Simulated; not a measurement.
`FCOB[SiH3]` + SiH₄ → `[SiH3]B[SiH3]` + `OCF`  (formal exchange of groups at a B–O bond)

Gas-phase electronic energies from the program, PBE0-D4/def2-TZVP geometries. CBS: MP2 limit from def2 TZ/QZ plus the TZ coupled-cluster correction, frozen cores. This one scheme is used for every species. DFT in def2-TZVPP. B3LYP here is the variant with VWN-RPA as its local correlation; programs differ in this. One conformer a species, not always the lowest.

CCSD(T)/CBS gives +143.3 kJ/mol.

(1) Another level gave +133.6 kJ/mol. Which?
A. r2SCANh/def2-TZVPP
B. B3LYP-D4/def2-TZVPP
C. SCS-MP2/def2-TZVPP
D. revPBE-D4/def2-TZVPP

Largest T1 diagnostic among the species: 0.014.

## Answers

(1) D. revPBE-D4 133.6, B3LYP-D4 147.3, r2SCANh 141.7, SCS-MP2/def2-TZVPP 152.3 kJ/mol.

Leaving LDA and LC-ωPBE aside and taking each functional with its dispersion term where it has one, the values, not all of them listed here, spread over 19.3 kJ/mol, from revPBE-D4 to CAM-B3LYP-D4. LDA lies +12.2 kJ/mol from PBE without D4. At CCSD(T), def2-SVP lies +21.3 kJ/mol from the extrapolated value and def2-TZVPP +3.3 kJ/mol.

CCSD(T)/CBS has its own doubt, a few kJ/mol and more with outer-core shells, so smaller differences from it don't rank the levels.

Wall times of runs on species here (5 to 11 atoms): revPBE-D4/def2-TZVPP single point (4 runs), 0.7 to 2.4 s each; PBE0-D4/def2-TZVP vibrational analysis (4 runs), 9 s to 2.7 min each. They ran on 2 to 4 threads of Intel Xeon Platinum 8375C or virtual AMD Turin (where recorded). Some hosts were shared with other jobs. The program was a development build.
